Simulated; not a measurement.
Task: These are the eigenvalues of the occupied orbitals of an atom or ion with whole-number occupations (hartree). Calculated with a radial shooting solver on a logarithmic mesh with Libxc functionals: Dirac Kohn-Sham, relativistic LDA (MacDonald-Vosko exchange, VWN5 correlation), spin-unpolarised, spherical densities, finite nucleus; Fermi nuclear charge, rms radius of each element as measured or else 0.836 A^(1/3) + 0.57 fm.

1s1/2: -4947.189
2s1/2: -1148.894
2p1/2: -1122.501
2p3/2: -948.3431
3s1/2: -455.1473
3p1/2: -445.2710
3p3/2: -398.2561

Which element is it, and in what charge state? The configuration may be excited. Open shells, if any, fill j = l - 1/2 first.

Result: Z = 96, curium, charge +79: Cm79+ in [Ne] 3s2 3p5. The list shows which subshells hold electrons but not how many an open one holds; the 1s level, -4947.2 hartree, gives Z - s = 99.5 by -(Z - s)^2/2, which with screening and relativity narrows Z to a few neighbours, and the depths of the outer levels then fix element, charge and occupations together.

Cost: the run behind this took 0.06 s of wall time on one thread (processor not recorded).
